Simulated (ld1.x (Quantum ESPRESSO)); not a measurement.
Plane-wave convergence, TM potential for radium

```
Element                 : radium (Ra)
Generator               : ld1.x (Quantum ESPRESSO) 7.5
Type                    : norm-conserving Troullier–Martins (Kleinman–Bylander form)
Functional              : LDA (PZ)
Relativity              : scalar-relativistic
Frozen core             : [Rn]
Valence charge          : 2
Reference configuration : 6d0 7s2 7p0
Partial waves           : 7p (bound, empty): rc 4.20 bohr; 6d (bound, empty): rc 3.35 bohr; 7s (bound): rc 4.05 bohr
Local potential         : the s channel
Core correction         : none
```

The pseudo-atom Hamiltonian at the reference potential is diagonalised in spherical Bessel functions j_l(qr) that vanish at 20 bohr, with q² up to the cutoff. All-electron valence levels (Ry): 7p -0.0777, 6d -0.1056, 7s -0.2517.

Problem. How do the lowest levels (Ry) of each channel move with the cutoff, and are there ghosts?

Solution.

```csv
cutoff (Ry),p #1,p #2,d #1,d #2,s #1,s #2,f #1,f #2,Σ f·Δε (mRy)
8,-0.0775,0.0542,-0.1055,0.0505,-0.2516,0.0032,0.0865,0.1900,0.2
10,-0.0776,0.0542,-0.1056,0.0505,-0.2517,0.0032,0.0865,0.1900,0.1
12,-0.0776,0.0542,-0.1056,0.0505,-0.2517,0.0032,0.0865,0.1900,0.0
400,-0.0776,0.0542,-0.1056,0.0505,-0.2517,0.0032,0.0865,0.1900,0.0
```

Result: no extra level below or beside the all-electron valence levels (p, d, s, f tested); 10 mRy is reached at 6 Ry and 1 mRy at 8 Ry.

The run behind this took 1.8 s (wall time) on one thread (processor not recorded).
